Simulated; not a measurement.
Ideal-gas functions of `[SiH3][SbH2]` at 600 K and 1 bar, from a frequency run at PBE0-D4/def2-TZVP.

Molar mass 154.89 g/mol, point group Cs (symmetry number 1), electronic degeneracy 1, moments of inertia 11.728, 177.676, 177.858 u Å². Harmonic wavenumbers (cm⁻¹, unscaled): 126, 309, 388, 403, 599, 628, 827, 864, 939, 942, 1961, 1967, 2215, 2229, 2235.

Use S(trans) = R[1.5 ln M + 2.5 ln T − 1.1517]; rotational temperatures θ = 24.2544 K / I; S(rot) = R[ln(√π/σ · √(T³/θAθBθC)) + 1.5]; for each mode x = 1.438777 ν̃/T, S = R[x/(eˣ − 1) − ln(1 − e⁻ˣ)] and H = RT x/(eˣ − 1); 1 cm⁻¹ = 0.0119627 kJ/mol; R = 8.31446 J/(mol·K).

By hand: the entropy, in J/(mol·K).

Translation 186.3. Rotation: θ = 2.0681, 0.1365, 0.1364 K, giving 110.6. Vibration, mode by mode: 18.30, 10.99, 9.21, 8.91, 5.98, 5.65, 3.86, 3.60, 3.13, 3.11, 0.43, 0.43, 0.26, 0.25, 0.25, in all 74.4. Electronic 0.0. Sum 371.3 J/(mol·K).

By hand: H − E and G − E in kJ/mol, counted from the electronic energy.

Zero-point energy ½ × 16632 × 0.0119627 = 99.5; thermal vibration 24.5; translation, rotation and pV give 4 RT = 20.0. H − E = 144.0 kJ/mol, and G − E = 144.0 − 600 × 371.3/1000 = -78.8 kJ/mol.

Vibration gives 20 % of the entropy, 18.3 J/(mol·K) of it from the mode under 150 cm⁻¹: soft modes count most, and the harmonic formula is weakest for them.

Wall times of runs on this molecule (7 atoms): PBE0-D4/def2-TZVP relaxation, 16 s; PBE0-D4/def2-TZVP vibrational analysis, 92 s. They ran on 2 threads (processor not recorded). The program was a development build.
